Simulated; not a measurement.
**Molecular dynamics of GaH3O2**

The input (input.yaml):

```yaml
crystal:
  periodic: [false, false, false]
  atoms:
    - { symbol: Ga, position_ang: [0.044122, -0.169194, 0.148786] }
    - { symbol: H, position_ang: [-0.140591, 0.21709, 1.640098] }
    - { symbol: O, position_ang: [1.664364, -0.296848, -0.575805] }
    - { symbol: H, position_ang: [1.650183, -0.547478, -1.506065] }
    - { symbol: O, position_ang: [-1.268677, -0.52808, -1.011893] }
    - { symbol: H, position_ang: [-2.1592, -0.47409, -0.651521] }
basis:
  gaussian: { orbitals: def2-mTZVP }
hamiltonian:
  xc: pbe0
  dispersion: d4
md:
  timestep: 3.0
  n_steps: 40
  ensemble: nve
  temperature: 700.0
  initial_velocities: maxwell_boltzmann
  seed: 203733
```

Command:

```bash
$ dft run input.yaml --threads 2 --pin off --max-ram 3072MiB --backend cpu --events-out ev --progress --plain --runs-dir out
```

It starts from a relaxed structure.

Output, in part (step lines, the closing report, with atoms numbered from 0):

```
md step     0: t =     0.00 fs  T =   700.0 K  F+E_penalty+E_count = -56512.64432100 eV  E_kin = 0.361928 eV  conserved = -56512.28239300 eV  (25 SCF iters)
md step    33: t =    99.00 fs  T = 886815.3 K  F+E_penalty+E_count = -56486.76943679 eV  E_kin = 458.519001 eV  conserved = -56028.04204658 eV  (567 SCF iters)
md step    34: t =   102.00 fs  T = 886857.3 K  F+E_penalty+E_count = -56486.80542557 eV  E_kin = 458.540707 eV  conserved = -56028.05632972 eV  (1074 SCF iters)
md step    35: t =   105.00 fs  T = 886793.3 K  F+E_penalty+E_count = -56486.76763986 eV  E_kin = 458.507594 eV  conserved = -56028.05165738 eV  (797 SCF iters)
md step    36: t =   108.00 fs  T = 886683.7 K  F+E_penalty+E_count = -56486.70522981 eV  E_kin = 458.450936 eV  conserved = -56028.04590533 eV  (850 SCF iters)
md step    37: t =   111.00 fs  T = 886688.9 K  F+E_penalty+E_count = -56486.70856254 eV  E_kin = 458.453624 eV  conserved = -56028.04654954 eV  (969 SCF iters)
md step    38: t =   114.00 fs  T = 886787.3 K  F+E_penalty+E_count = -56486.76637051 eV  E_kin = 458.504523 eV  conserved = -56028.05345833 eV  (947 SCF iters)
md step    39: t =   117.00 fs  T = 886801.9 K  F+E_penalty+E_count = -56486.77518129 eV  E_kin = 458.512046 eV  conserved = -56028.05474640 eV  (976 SCF iters)
[... lines left out ...]
md step    40: t =   120.00 fs  T = 886745.6 K  F+E_penalty+E_count = -56486.73239562 eV  E_kin = 458.482932 eV  conserved = -56028.04107446 eV  (955 SCF iters)
Total energy: -56486.73246026 eV, -2075.8491298322 hartree
Atom 0 at     0.952638    -0.157063     1.029276 Å, force    -0.312480     0.352264     0.944476 eV/Å
Atom 1 at     1.433778    -0.691237    -0.380789 Å, force     0.320374    -0.355855    -0.943358 eV/Å
Atom 2 at     2.282817     4.012484    11.268735 Å, force    -0.000555    -0.001284    -0.003456 eV/Å
Atom 3 at   -29.526574   -76.815890  -221.978888 Å, force    -0.000011     0.000010     0.000014 eV/Å
Atom 4 at     7.996252    -4.906951    -1.069429 Å, force    -0.007339     0.004875     0.002337 eV/Å
Atom 5 at  -192.267842    76.967280   -26.144564 Å, force     0.000012    -0.000011    -0.000013 eV/Å
Dipole moment:    -2.648428     0.124429    -2.716732 e Å
```

The steps, from the saved trajectory:

```
time (fs)   T (K)  potential energy less start (eV)  conserved less start (meV/atom)
        0     700                             0.000                             0.00
        3     945                             0.280                            67.77
        6     374                             2.246                           346.28
        9    2290                             0.247                           178.18
       12  200729                            17.299                         20120.33
       15  905169                            16.511                         80692.86
       18  903010                            17.865                         80732.66
       21  903468                            17.417                         80697.37
       24  903857                            16.911                         80683.09
       27  901755                            18.089                         80698.30
       30  898618                            19.755                         80705.60
       33  895595                            21.351                         80709.30
       36  893247                            22.566                         80709.54
       39  891524                            23.447                         80707.79
       42  890171                            24.148                         80708.04
       45  889229                            24.634                         80707.82
       48  888675                            24.913                         80706.69
       51  888315                            25.089                         80705.03
       54  887941                            25.291                         80706.49
       57  887687                            25.421                         80706.24
       60  887527                            25.494                         80704.60
       63  887284                            25.627                         80705.78
       66  887100                            25.725                         80706.29
       69  887072                            25.736                         80705.77
       72  887105                            25.712                         80704.49
       75  887029                            25.757                         80705.52
       78  886969                            25.793                         80706.37
       81  886984                            25.773                         80704.31
       84  886881                            25.833                         80705.36
       87  886772                            25.894                         80706.13
       90  886789                            25.883                         80705.84
       93  886879                            25.829                         80704.62
       96  886865                            25.839                         80704.96
       99  886815                            25.875                         80706.72
      102  886857                            25.839                         80704.34
      105  886793                            25.877                         80705.12
      108  886684                            25.939                         80706.08
      111  886689                            25.936                         80705.97
      114  886787                            25.878                         80704.82
      117  886802                            25.869                         80704.61
      120  886746                            25.912                         80706.89
```

All steps were run. The conserved energy changed by up to 81000 meV per atom, so the integration failed: the time step of 3 fs is too long for the fastest motions that this run met, and the later frames carry no physical meaning.

Parted: Ga1–O3 1.78 → 11.14 Å, Ga1–O5 1.79 → 8.75 Å, O3–H4 0.96 → 248.90 Å, O5–H6 0.96 → 217.80 Å. It ends as GaH + H + H + O + O. Pairs count as bonded within 1.25 times the sum of covalent radii (0.12 Å more for H–H).

Last frame:

```xyz
6
Properties=species:S:1:pos:R:3
Ga 0.953 -0.157 1.029
H 1.434 -0.691 -0.381
O 2.283 4.013 11.269
H -29.527 -76.816 -221.979
O 7.996 -4.907 -1.069
H -192.268 76.967 -26.145
```

The run took 11 min on 2 threads of Intel(R) Xeon(R) Platinum 8259CL CPU @ 2.50GHz (Skylake/Cascade Lake) (shared host), peak memory 0.24 GiB.
